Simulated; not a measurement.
Consider the hydrogenolysis of the Si–C bond: `C[SiH2]B(O)Cl` + H₂ → `OB([SiH3])Cl` + CH₄.

Program: an electronic-structure code. Geometries: PBE0-D4/def2-TZVP. ΔE: electronic, gas phase. CCSD(T)/CBS adds triple-zeta CCSD(T) − MP2 to the extrapolated MP2 energy (def2 sets, frozen cores). This one scheme is used for every species. DFT in def2-TZVPP. B3LYP here is the variant with VWN-RPA as its local correlation; programs differ in this. Each species was taken in one conformer, which may not be the lowest.

```csv
level,ΔE (eV)
r2SCAN-D4,-0.32
B3LYP-D4,-0.37
ωB97X-V,-0.36
ωB97M-V,-0.33
PBE0,-0.39
SCS-MP2/def2-TZVPP,-0.37
MP2/def2-QZVPP,-0.29
SCS-MP2/def2-QZVPP,-0.35
```

**Question.** What does CCSD(T)/CBS give? (Estimate.)

**Answer.** The program gave: -0.33 eV. The listed levels differ from it by 0.01, -0.04, -0.03, 0.00, -0.06, -0.04, 0.04, -0.02 eV.

Largest T1 diagnostic among the species: 0.013.

The D4 term adds +0.09 eV with B3LYP and +0.05 eV with PBE0; it sums over pairs of atoms, weighted by their polarisabilities, and B3LYP, whose exchange is more repulsive, gets the larger term. In def2-TZVPP, CCSD(T) changes the Hartree–Fock value by +0.23 eV (the triples alone add +0.04 eV) and MP2 changes it by +0.29 eV.

CCSD(T)/CBS has its own doubt, a few kJ/mol and more with outer-core shells, so smaller differences from it don't rank the levels.

Wall-clock times of runs on species here (2 to 11 atoms): B97M-V/def2-TZVPP single point (3 runs), 0.15 to 11 s each on 2 threads; CCSD(T)/def2-TZVPP single point (4 runs), 0.1 s to 2 min each on 2 to 4 threads. The processor was Arm Neoverse V2 (where recorded). Some hosts were shared with other jobs. The program was a development build.
